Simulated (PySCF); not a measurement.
Predicted microwave data (PBE0/pcSseg-1 in PySCF (dipole) on a GFN2-xTB geometry, gas phase) for one isomer of C5H12F3PSi:

| Item | Value |
| --- | --- |
| Rotational constants | A = 2510, B = 325.5, C = 313.5 MHz |
| Dipole components | \|μa\| = 1.87 D, \|μb\| = 0.61 D, \|μc\| = 0.57 D |
| Inertial defect | -141.84 u·Å² |
| κ | -0.99 |

Task: Which candidate fits, each taken in the one conformer that was computed?
A. `[CH3:1][SiH:2]([CH3:3])[P:4]([CH3:5])[CH2:6][C:7]([F:8])([F:9])[F:10]` with C1–Si2–P4–C5 -163°, Si2–P4–C6–C7 -78°
B. `[CH3:1][P:2]([CH2:3][SiH3:4])[CH2:5][CH2:6][C:7]([F:8])([F:9])[F:10]` with C1–P2–C3–Si4 -76°, C1–P2–C5–C6 77°, P2–C5–C6–C7 176°
C. `[CH3:1][Si:2]([CH3:3])([CH3:4])[PH:5][CH2:6][C:7]([F:8])([F:9])[F:10]` with Si2–P5–C6–C7 -83°

Result: B. It is CP(C[SiH3])CCC(F)(F)F, a near-prolate asymmetric top, point group C1. The candidates at the same level (rigid rotor, commonest isotopes):

| SMILES | A (MHz) | B (MHz) | C (MHz) | μa (D) | μb (D) | μc (D) | Δ (u·Å²) | point group | rotor |
| --- | --- | --- | --- | --- | --- | --- | --- | --- | --- |
| C[Si](C)(C)PCC(F)(F)F | 1579 | 571.3 | 538.3 | 2.01 | 0.01 | 1.89 | -265.77 | C1 | near-prolate asymmetric top |
| C[SiH](C)P(C)CC(F)(F)F | 1435 | 631.1 | 508.8 | 2.24 | 1.45 | 1.21 | -159.65 | C1 | asymmetric top |
| CP(C[SiH3])CCC(F)(F)F | 2510 | 325.5 | 313.5 | 1.87 | 0.61 | 0.57 | -141.84 | C1 | near-prolate asymmetric top |

`C[Si](C)(C)PCC(F)(F)F` has B 76 % too high; `C[SiH](C)P(C)CC(F)(F)F` has B 94 % too high. No structure here is proved a minimum.

Timing: 3 timed runs behind this (PBE0/pcSseg-1 NMR shielding; inputs of 22 atoms) needed 57 s to 3 min of wall time each, on one thread of Arm Neoverse V1 (where recorded). Some hosts were shared with other jobs, which can slow a run.
